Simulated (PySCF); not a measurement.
The PySCF input:
```python
from pyscf import gto, scf, ci

mol = gto.Mole()
mol.atom = '''
    C     0.25209438    0.38514971    1.24640713
    Si    1.34551195   -0.26633688   -0.18984983
    C    -0.25362570   -0.39526463   -1.24292497
    Si   -1.34479007    0.27110514    0.18820832
    H     0.49999714    1.38792267    1.58498194
    H     0.25076462   -0.24475418    2.13240670
    H     2.32827527    0.69774529   -0.69174618
    H     2.00712496   -1.54626746    0.07700294
    H    -0.25648887    0.22053274   -2.13870826
    H    -0.50035246   -1.40385890   -1.56485572
    H    -1.98651303    1.55971117   -0.08540501
    H    -2.34372596   -0.67709734    0.68841186
'''
mol.basis = '6-31g**'
mol.verbose = 5
mol.build()

mf = scf.RHF(mol)
mf.kernel()

myci = ci.CISD(mf)
myci.kernel()
print('E(CISD) = %.10f' % myci.e_tot)
mf.analyze()
```

Problem. What is the computed SCF-reference HOMO energy (CISD/6-31G** in PySCF)?

Solution. -10.58 eV

Problem. What is the computed SCF-reference HOMO-LUMO gap (CISD/6-31G**)?

Solution. 13.86 eV

Problem. Estimate the nuclear repulsion energy that CISD/6-31G** returns for this input.

Solution. 217.2203 Eh

Problem. Give the number of basis functions at the level CISD/6-31G**.

Solution. 104
